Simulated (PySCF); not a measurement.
Species: C6H9FS (charge +1 and doublet state).
Z-matrix (Å and degrees, GFN2-xTB geometry), rows numbered from 1:
```
F 
C   1  1.3416
C   2  1.3274  1  122.40
C   3  1.5042  2  127.36  1    -2.14
C   4  1.5397  3  113.76  2    74.65
C   5  1.5201  4  108.80  3   -84.46
S   6  1.7972  5  108.41  4   -29.43
C   4  1.5345  3  112.47  2   -45.49
H   2  1.0790  1  112.18  3   179.85
H   3  1.0785  2  116.32  1   179.01
H   4  1.0921  3  107.17  2  -164.88
H   5  1.0915  4  108.63  3   156.45
H   5  1.0897  4  111.23  3    37.84
H   6  1.0914  5  113.02  4  -150.17
H   6  1.0940  5  113.13  4    88.24
H   8  1.0913  4  113.68  3   -29.26
H   8  1.0933  4  110.58  3  -150.58
```

The hyperfine couplings belong to this conformer and change with its torsions.

As a line formula: `[C@H]1(/C=C\F)C[S+]CC1` [radical] (charge +1).

Computed, not measured: UKS B3LYP, pcH-1 on C F H S, non-relativistic, mean-field spin-orbit, GIAO (PySCF). Isolated species at its GFN2-xTB geometry (one conformer only). The geometry wasn't refined by DFT: couplings that depend on bond lengths, twists or pyramidal angles can differ widely from those at the functional's own minimum, by a factor of two or more for some ions and for spin on atoms past the first row. No stability test was run, so a lower SCF solution isn't excluded.

Q: Break the g tensor into its mass correction, gauge correction and orbital-Zeeman/spin–orbit terms.

A: 
| Δg (ppt) | 1 | 2 | 3 |
| --- | --- | --- | --- |
| relativistic mass correction | -0.25 | -0.25 | -0.25 |
| gauge correction | 0.01 | 0.04 | 0.04 |
| orbital Zeeman/spin–orbit | 0.25 | 13.09 | 24.42 |
| total | 0.01 | 12.88 | 24.22 |

So g = 2.00233, 2.01520, 2.02653 and g_iso = 2.01469; the tensor is rhombic: the two nearest values differ by 47 % of g3 − g1. 

Q: At 34.108 GHz, how far is the centre of the isotropic spectrum from where a free electron (g = 2.002319) resonates?

A: B = hν/(g μB) with μB/h = 13.99624 MHz/mT gives 1217.06 mT for the free electron and 1209.59 mT at g_iso, 7.47 mT lower.

Q: What effective moment and Curie constant follow for a powder?

A: With the mean of g² = 4.0591 and S(S+1) = 0.75: μ_eff = √(⟨g²⟩S(S+1)) = 1.745 μB and χT = 0.12505·⟨g²⟩·S(S+1) = 0.381 cm³ K/mol (cgs; spin-Hamiltonian part alone).

Q: What are the electron Larmor frequencies g μB B/h along the three axes at 330 mT?

A: 9.2483, 9.3077, 9.3601 GHz for g1, g2 and g3, a range of 111.8 MHz.

Q: In a frozen sample, at which fields do the three g values resonate at 9.5, 34, 94 and 263 GHz (hyperfine left aside), and which band first spreads them over more than twice a line width of 0.3 mT?

A: 
```tsv
band	GHz	B(g3) mT	B(g2) mT	B(g1) mT	spread mT
X	9.5	334.93	336.82	338.98	4.05
Q	34.0	1198.71	1205.45	1213.20	14.49
W	94.0	3314.07	3332.71	3354.14	40.06
J	263.0	9272.36	9324.50	9384.44	112.09
```

The spread grows in proportion to the frequency. X band is the first where it exceeds 0.6 mT.

The largest Mulliken spin population is on S7 (+0.81).

The HOMO–LUMO gaps are 6.74 eV among the α and 1.61 eV among the β orbitals.

On Arm Neoverse V1, one thread (shared host), this took 1.8 min of wall time (with the writing of density and orbital grids) and 0.97 GiB of memory at its peak.
